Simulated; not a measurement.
Reaction (ligand exchange at the Si–C bond): `C=[C]([AlH2])[SiH2]O` + CH₃NH₂ → `CN[SiH2]O` + `C=[CH][AlH2]`

Gas-phase electronic energies from the program, PBE0-D4/def2-TZVP geometries. CCSD(T)/CBS adds triple-zeta CCSD(T) − MP2 to the extrapolated MP2 energy (def2 sets, frozen cores). DFT in def2-TZVPP. One conformer a species, not always the lowest.

`C=[C]([AlH2])[SiH2]O`:

Z-matrix (Å, degrees):
```
Si
O 1 1.654
C 1 1.847 2 106.0
H 1 1.493 2 111.5 3 -120.4
H 1 1.493 2 109.3 3 120.3
H 2 0.957 1 117.8 3 -160.8
Al 3 1.947 1 123.3 2 52.1
C 3 1.342 1 119.6 2 -126.6
H 7 1.586 3 122.0 1 11.2
H 7 1.589 3 116.6 1 -170.7
H 8 1.092 3 122.9 1 -0.4
H 8 1.091 3 122.6 1 179.4
```

CH₃NH₂:

Cartesian coordinates in Å:
```
C 0.353 -0.005 0.446
N -0.377 0.273 -0.780
H 0.007 -0.883 1.011
H 0.292 0.861 1.108
H 1.409 -0.155 0.212
H -1.358 0.425 -0.584
H -0.325 -0.515 -1.412
```

`CN[SiH2]O`:

Z-matrix (Å, degrees):
```
C
N 1 1.446
H 1 1.097 2 113.4
H 1 1.093 2 109.4 3 -120.0
H 1 1.094 2 111.4 3 121.9
Si 2 1.705 1 125.5 3 97.3
H 2 1.008 1 113.7 3 -65.2
O 6 1.652 2 118.0 1 -83.0
H 6 1.489 2 105.4 1 38.4
H 6 1.479 2 107.7 1 160.6
H 8 0.958 6 117.8 2 73.7
```

`C=[CH][AlH2]`:

Z-matrix (Å, degrees):
```
C
C 1 1.337
H 1 1.089 2 123.0
H 1 1.089 2 121.7 3 180.0
Al 2 1.938 1 119.6 3 -180.0
H 2 1.090 1 116.7 3 -0.0
H 5 1.588 2 122.1 1 179.9
H 5 1.588 2 116.8 1 -0.1
```

| level | ΔE (kJ/mol) |
| --- | --- |
| r2SCANh-D4 | -54.2 |
| HF/def2-TZVPP | -62.0 |

Problem. What does CCSD(T)/CBS give? (An estimate is asked.)

Solution. The program gave: -54.1 kJ/mol. The listed levels differ from it by -0.1, -7.9 kJ/mol.

Largest T1 diagnostic among the species: 0.012.

The D4 term adds +4.1 kJ/mol with B3LYP and +2.4 kJ/mol with PBE0; it sums over pairs of atoms, weighted by their polarisabilities, and B3LYP, whose exchange is more repulsive, gets the larger term. In def2-TZVPP, CCSD(T) changes the Hartree–Fock value by +7.7 kJ/mol (the triples alone add +1.6 kJ/mol) and MP2 changes it by +7.7 kJ/mol. Leaving LDA and LC-ωPBE aside and taking each functional with its dispersion term where it has one, the values, not all of them listed here, spread over 11.6 kJ/mol, from CAM-B3LYP-D4 to revPBE-D4. LDA lies −4.6 kJ/mol from PBE without D4.

B3LYP here is the variant with VWN-RPA as its local correlation; programs differ in this.

CCSD(T)/CBS has its own doubt, a few kJ/mol and more with outer-core shells, so smaller differences from it don't rank the levels.

Wall-clock times of runs on species here (7 to 12 atoms): revPBE-D4/def2-TZVPP single point (4 runs), 0.85 to 2.5 s each; LC-wPBE/def2-TZVPP single point (2 runs), 2.8 to 3 s each; CAM-B3LYP-D4/def2-TZVPP single point (4 runs), 1.4 to 4.1 s each; B3LYP-D4/def2-TZVPP single point (4 runs), 1.5 to 5.5 s each; PBE0-D4/def2-TZVP relaxation (4 runs), 4.4 s to 2.8 min each; PBE0-D4/def2-TZVP vibrational analysis (4 runs), 25 s to 2.9 min each. They ran on 2 to 4 threads of Arm Neoverse V2 (where recorded). Some hosts were shared with other jobs. The program was a development build.
